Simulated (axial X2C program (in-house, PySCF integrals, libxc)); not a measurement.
**Worked dissociation energy of NhBr: MP2, spin-free**

All values were computed with an in-house all-electron X2C program for linear molecules (integrals from PySCF). Spin-free means the one-electron spin-free X2C Hamiltonian. Basis: Nh dyall-cv3z [14s16p11d8f1g], Br dyall-cv3z [8s9p6d4f1g] (cores contracted in-house); Gaussian nuclei, density fitting, unrestricted open shells. Masses: Nh 286 u (mass number), Br 78.918 u.

Molecular state: M_S = 0, Λ = 0 (closed shell).

Correlated methods: 20 electrons correlated (number of frozen shells: Nh 6 s, 5 p, 3 d, 2 f; Br 3 s, 2 p, 1 d), 264 virtual spin orbitals or spinors in MP2.

```
E(Nh) (2M_S = 1, M_L = 1) : -48169.562054 hartree
E(Br) (2M_S = 1, M_L = 0) : -2604.640779 hartree
E(NhBr) at Re             : -50774.348620 hartree
ωe                        : 177.7 cm⁻¹
ωexe                      : 0.37 cm⁻¹
```

Task: Work out De and D0.

Result: De = -48169.562054 + (-2604.640779) − (-50774.348620) = 0.14579 hartree = 3.967 eV. The zero-point energy is ωe/2 − ωexe/4 = 89 cm⁻¹ = 0.011 eV, so D0 = 3.956 eV.

The state is a single determinant with fixed occupations, the lowest that a limited PBE0 search found. Closed shells are restricted here (equal orbitals for both partners); the stretched side of such a curve lies too high. De is counted from the lowest determinant-based energies of the atoms at the same level, without counterpoise correction. Spin–orbit coupling changes these values markedly for this molecule (Re by over 0.02 Å or De by over 0.25 eV), so the spin-free numbers are a model. Spin-free De lacks the spin–orbit lowering of the heavy p-block atom, a tenth of an eV or more for 4p and 5p, up to an eV for 6p and one to two eV for 7p atoms, less what an open-shell molecule gains itself.

Each atomic determinant is the lowest at this level and need not be a pure term. Totals compare only within one Hamiltonian and basis.

Time and hardware: the run behind this (2 atoms in its input) took 12 s of wall time on one thread of Arm Neoverse V2. The host was shared with other jobs, which can slow a run.
